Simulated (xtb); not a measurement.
Intended: C4H10Be, charge -1, doublet, geometry from GFN2-xTB (such geometries of metal compounds can be far from the true shape) (a state made from the parent by changing its charge; the spin is typed, not shown lowest), atoms displaced at random by about 0.06 Å a coordinate, GFN2-xTB in xtb.

Here is a job for xtb.
```
$ xtb mol.xyz --gfn 2 --chrg -1 --uhf 1 --opt --alpb dfm --json

# file mol.xyz
15

Be     1.00719954     0.38369487    -0.33635926
C      1.35991031    -0.61433509     1.05363482
C      1.00701787    -1.91293504     0.32627655
H      0.88780153    -0.52988888     1.93322366
H      2.40741826    -0.76744454     1.54454720
H      1.55099120    -2.21177910    -0.51902308
H     -0.08922008    -1.88968840     0.15177026
H      1.14049807    -2.69950566     1.06588034
C     -0.98568228     0.48890899    -0.51641861
C     -1.58910081     1.87643339    -1.01105171
H     -1.39612961     0.30370856     0.51541687
H     -1.47776162    -0.19620542    -1.17070177
H     -1.20099215     2.05879028    -1.89855422
H     -1.21534970     2.71835538    -0.43316719
H     -2.76105677     1.95465364    -0.99606827
```

The log (banner, timings and long lists left out):

```
   ID    Z sym.   atoms
    1    4 Be     1
    2    6 C      2, 3, 9, 10
    3    1 H      4-8, 11-15

           -------------------------------------------------
          |                Calculation Setup                |
           -------------------------------------------------

########################################################################
[ERROR] Program stopped due to fatal error
-2- Could not setup defaults
-1- solv_model_loadInternalParam: solvent: 'dfm' is not parametrized
########################################################################
```

**Question.** What went wrong, and how is it mended?

**Answer.** The solvent name is misspelt. The program stops before any SCF cycle: `-1- solv_model_loadInternalParam: solvent: 'dfm' is not parametrized`. Mend: a solvent from the ALPB list, or none as in the mended run.
```diff
-$ xtb mol.xyz --gfn 2 --chrg -1 --uhf 1 --opt --alpb dfm --json
+$ xtb mol.xyz --gfn 2 --chrg -1 --uhf 1 --opt --json
```
The mended run converges to -14.36748 Eh.
